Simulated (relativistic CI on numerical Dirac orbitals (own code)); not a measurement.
## Charge states of americium

Computed by Dirac-Coulomb-Breit CI, KLI orbitals optimised for each configuration, model QED (radiative potential, 1s self-energy scaled to tabulated hydrogen-like ionisation energies), valence Slater integrals scaled by 0.9 (own radial code, finite nucleus).

Each species is treated in one configuration, given outside its closed core. Radial values are for the open shell of highest l, unscaled and averaged over j; ζ includes the Breit term. Labels give the leading LS character, summed over repeated terms.

```csv
Ion,Configuration,Its lowest level,LS weight (%),ζ (cm⁻¹),g_J,g√(J(J+1)),F² (cm⁻¹),F⁴ (cm⁻¹)
Am73+,3d4,3P_0,62,762000,,0.00,825000,533200
Am74+,3d3,J = 3/2 (mixed),43,772800,0.752,1.46,830200,536800
Am75+,3d2,3F_2,70,783700,0.765,1.87,835400,540300
Am76+,3d,2D_3/2,100,794700,0.776,1.50,,
Am77+,3s2 3p6,1S_0,100,,,0.00,,
Am78+,3s2 3p5,2P°_3/2,100,6.478e+06,1.310,2.54,,
Am79+,3s2 3p4,3P_2,67,6.533e+06,1.313,3.22,719300,
Am80+,3s2 3p3,J = 3/2 (mixed),49,6.59e+06,1.316,2.55,721900,
Am81+,3s2 3p2,3P_0,68,6.646e+06,,0.00,724400,
Am82+,3s2 3p,2P°_1/2,100,6.703e+06,0.631,0.55,,
Am83+,3s2,1S_0,100,,,0.00,,
Am84+,3s,2S_1/2,100,,1.967,1.70,,
Am85+,2s2 2p6,1S_0,100,,,0.00,,
Am86+,2s2 2p5,2P°_3/2,100,2.471e+07,1.274,2.47,,
Am87+,2s2 2p4,3P_2,67,2.498e+07,1.275,3.12,1.867e+06,
Am88+,2s2 2p3,J = 3/2 (mixed),50,2.526e+07,1.277,2.47,1.877e+06,
Am89+,2s2 2p2,3P_0,67,2.554e+07,,0.00,1.887e+06,
Am90+,2s2 2p,2P°_1/2,100,2.582e+07,0.574,0.50,,
Am91+,2s2,1S_0,100,,,0.00,,
Am92+,2s,2S_1/2,100,,1.909,1.65,,
Am93+,1s2,1S_0,100,,,0.00,,
```

Cost: 21 timed runs behind this took 0.06 to 0.12 s of wall time each (median 0.08 s), on one thread (processor not recorded).
